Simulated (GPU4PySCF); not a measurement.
Al2(mu-NH2)2(OMe)4 (C₄H₁₆Al₂N₂O₄), SMILES [O]([Al]([O]C)[NH2])C.C[O][Al]([O]C)[NH2] (of the two monomers; the molecule is their bridged dimer), neutral, multiplicity 1. Atoms are numbered in the order given.

```xyz
28

Al     1.3165    -0.0029    -0.4535
Al    -1.3111     0.0241     0.4744
N      0.1278     1.3169     0.3275
H     -0.0839     2.0913    -0.2938
H      0.4428     1.7103     1.2073
O      2.5486    -0.5240     0.6009
C      3.8591    -0.1107     0.8729
H      4.3365     0.3655     0.0075
H      3.8850     0.6046     1.7039
H      4.4704    -0.9724     1.1585
O      1.6205     0.5029    -2.0514
C      2.4564     0.0631    -3.0859
H      2.7505     0.9101    -3.7133
H      3.3729    -0.4096    -2.7115
H      1.9446    -0.6638    -3.7285
N     -0.1224    -1.2958    -0.3057
H     -0.4363    -1.6890    -1.1860
H      0.0892    -2.0705     0.3153
O     -1.6165    -0.4810     2.0722
C     -2.4585    -0.0463     3.1040
H     -1.9517     0.6805     3.7505
H     -3.3745     0.4247     2.7264
H     -2.7529    -0.8958     3.7280
O     -2.5408     0.5467    -0.5824
C     -3.8406     0.1168    -0.8782
H     -4.4387     0.9598    -1.2374
H     -3.8389    -0.6476    -1.6650
H     -4.3503    -0.3061    -0.0036
```
Charge 0, spin multiplicity 1.

Coordinates come from a B3LYP-D3(BJ)/def2-TZVP optimisation. The isomer is the one that the SMILES or the coordinates give; other isomers of the formula were not compared. One conformer was computed; it need not be the lowest.

Two levels are set side by side: PBE-D3(BJ)/def2-TZVP (GPU4PySCF) and B3LYP-D3(BJ)/def2-TZVP (GPU4PySCF). Each level has its own optimised geometry; the coordinates shown are those of the second. Frequencies come from the Hessian of GPU4PySCF at each geometry. Differences are taken from unrounded values.

```json
[
 {"quantity": "mean bond length (Å)", "B3LYP-D3(BJ)": "1.385", "PBE-D3(BJ)": "1.395", "PBE-D3(BJ) minus B3LYP-D3(BJ)": "0.010"},
 {"quantity": "bond Al1–Al2 (Å)", "B3LYP-D3(BJ)": "2.787", "PBE-D3(BJ)": "2.801", "PBE-D3(BJ) minus B3LYP-D3(BJ)": "0.014"},
 {"quantity": "bond Al1–N3 (Å)", "B3LYP-D3(BJ)": "1.940", "PBE-D3(BJ)": "1.950", "PBE-D3(BJ) minus B3LYP-D3(BJ)": "0.009"},
 {"quantity": "bond Al1–O6 (Å)", "B3LYP-D3(BJ)": "1.703", "PBE-D3(BJ)": "1.718", "PBE-D3(BJ) minus B3LYP-D3(BJ)": "0.015"},
 {"quantity": "bond Al1–O11 (Å)", "B3LYP-D3(BJ)": "1.703", "PBE-D3(BJ)": "1.719", "PBE-D3(BJ) minus B3LYP-D3(BJ)": "0.015"},
 {"quantity": "bond Al1–N16 (Å)", "B3LYP-D3(BJ)": "1.940", "PBE-D3(BJ)": "1.950", "PBE-D3(BJ) minus B3LYP-D3(BJ)": "0.010"},
 {"quantity": "bond Al2–N3 (Å)", "B3LYP-D3(BJ)": "1.940", "PBE-D3(BJ)": "1.950", "PBE-D3(BJ) minus B3LYP-D3(BJ)": "0.010"},
 {"quantity": "bond Al2–N16 (Å)", "B3LYP-D3(BJ)": "1.940", "PBE-D3(BJ)": "1.950", "PBE-D3(BJ) minus B3LYP-D3(BJ)": "0.010"},
 {"quantity": "bond Al2–O19 (Å)", "B3LYP-D3(BJ)": "1.703", "PBE-D3(BJ)": "1.719", "PBE-D3(BJ) minus B3LYP-D3(BJ)": "0.015"},
 {"quantity": "bond Al2–O24 (Å)", "B3LYP-D3(BJ)": "1.704", "PBE-D3(BJ)": "1.719", "PBE-D3(BJ) minus B3LYP-D3(BJ)": "0.015"},
 {"quantity": "bond O6–C7 (Å)", "B3LYP-D3(BJ)": "1.401", "PBE-D3(BJ)": "1.408", "PBE-D3(BJ) minus B3LYP-D3(BJ)": "0.007"},
 {"quantity": "bond O11–C12 (Å)", "B3LYP-D3(BJ)": "1.401", "PBE-D3(BJ)": "1.408", "PBE-D3(BJ) minus B3LYP-D3(BJ)": "0.007"},
 {"quantity": "bond O19–C20 (Å)", "B3LYP-D3(BJ)": "1.401", "PBE-D3(BJ)": "1.408", "PBE-D3(BJ) minus B3LYP-D3(BJ)": "0.007"},
 {"quantity": "bond O24–C25 (Å)", "B3LYP-D3(BJ)": "1.401", "PBE-D3(BJ)": "1.408", "PBE-D3(BJ) minus B3LYP-D3(BJ)": "0.007"},
 {"quantity": "bond N3–H4 (Å)", "B3LYP-D3(BJ)": "1.015", "PBE-D3(BJ)": "1.023", "PBE-D3(BJ) minus B3LYP-D3(BJ)": "0.008"},
 {"quantity": "bond N3–H5 (Å)", "B3LYP-D3(BJ)": "1.014", "PBE-D3(BJ)": "1.021", "PBE-D3(BJ) minus B3LYP-D3(BJ)": "0.008"},
 {"quantity": "bond C7–H8 (Å)", "B3LYP-D3(BJ)": "1.097", "PBE-D3(BJ)": "1.106", "PBE-D3(BJ) minus B3LYP-D3(BJ)": "0.009"},
 {"quantity": "highest harmonic wavenumber (cm⁻¹)", "B3LYP-D3(BJ)": "3571", "PBE-D3(BJ)": "3504", "PBE-D3(BJ) minus B3LYP-D3(BJ)": "-68"},
 {"quantity": "mean harmonic wavenumber (cm⁻¹)", "B3LYP-D3(BJ)": "1256", "PBE-D3(BJ)": "1221", "PBE-D3(BJ) minus B3LYP-D3(BJ)": "-35"},
 {"quantity": "zero-point energy (kcal/mol)", "B3LYP-D3(BJ)": "140.05", "PBE-D3(BJ)": "136.11", "PBE-D3(BJ) minus B3LYP-D3(BJ)": "-3.95"}
]
```

Exact exchange shortens and stiffens bonds; PBE has none. Differences between two approximate levels are no errors against the true value.
